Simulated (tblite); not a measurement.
Calculated harmonic vibrations of the isolated species, GFN2-xTB (tblite), most abundant isotopes, no scaling. This tight-binding method is rough: wavenumbers can miss measured ones by several per cent, in bad cases by 10 to 20. Modes of hydrogen on silicon can be 10 to 20 % off. One conformer each. Thermal functions are those of the rigid rotor and harmonic oscillator, without mixing of conformers.

Problem. Order these by their zero-point energy, highest first (kcal/mol).
A. `FC(F)[C@@H]1C=CC(=S)C1`
B. `O=Cc1pcpcc1F`
C. `CC(C)n1ccnn1`
D. `[SiH3][C@@H]1C[SiH2]1`
E. `CN(C)[SiH2]N=C`
F. `O=C1O[C@@H](C(F)(F)F)C=C1F`

Solution. C (88.3), E (79.2), A (66.0), D (51.8), F (42.4), B (41.7).

```csv
SMILES,atoms,mass (u),symmetry number,modes under 300 cm⁻¹,ZPE (kcal/mol),S translation (cal/(mol K)),S rotation,S vibration,S,Cp
CC(C)n1ccnn1,17,111.08,1,5,88.3,38.1,26.7,13.3,78.0,22.2
C=N[SiH2]N(C)C,16,102.06,1,8,79.2,37.8,26.3,17.1,81.3,26.1
FC(F)[C@@H]1C=CC(=S)C1,15,148.02,1,5,66.0,38.9,28.5,14.9,82.4,23.7
[SiH3][C@@H]1C[SiH2]1,12,88.02,1,3,51.8,37.4,25.0,7.8,70.2,19.6
O=C1O[C@@H](C(F)(F)F)C=C1F,13,170.00,1,6,42.4,39.3,28.9,16.5,84.7,26.6
O=Cc1pcpcc1F,12,159.96,1,6,41.7,39.2,28.7,13.4,81.2,24.9
```

Entropies and Cp are for 200 K and 1 bar.

Time and hardware: 5 of the runs behind this (GFN2-xTB harmonic vibrations; inputs of 12 to 17 atoms) took 0.42 to 1.7 s of wall time each (median 0.49 s), on one thread of various AMD EPYC, Arm Neoverse and Intel Xeon processors. The hosts were shared with other jobs.
